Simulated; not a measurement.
Kinetic energies: the exact non-interacting value of the Kohn-Sham orbitals and orbital-free approximations, as 100 (|E| - |E exact|)/|E exact|, negative where the magnitude is too small. Species: He [He]; Ra [Rn] 7s2. Calculated with a radial shooting solver on a logarithmic mesh with Libxc functionals: non-relativistic Kohn-Sham, PBE, spin-polarised, spherical densities, point nucleus. Every spin shell is full or empty, so the densities are truly spherical. Functionals are evaluated on that one density, not self-consistently.

functional            He       Ra
exact (hartree)  2.85595  23093.3
Thomas-Fermi      -11.25    -4.46
TF + vW           +88.75   +29.82
TF + vW/9          -0.13    -0.65
TF + vW/5          +8.75    +2.40
LC94               -0.44    +0.04
APBEK              -0.51    +0.06
revAPBEK           +0.38    +0.19
Perdew 92          -0.11    -0.64
Thakkar            -0.13    -0.79
Pearson            -4.91    -0.79
LKT               +58.84   +15.36
PG1               +51.16   +11.96
DePristo-Kress     -0.41    -0.19
Ernzerhof          +3.08    -0.45

Of two timed runs behind this, the shorter took 0.12 s of wall time and the longer 0.52 s, on one thread (processor not recorded).
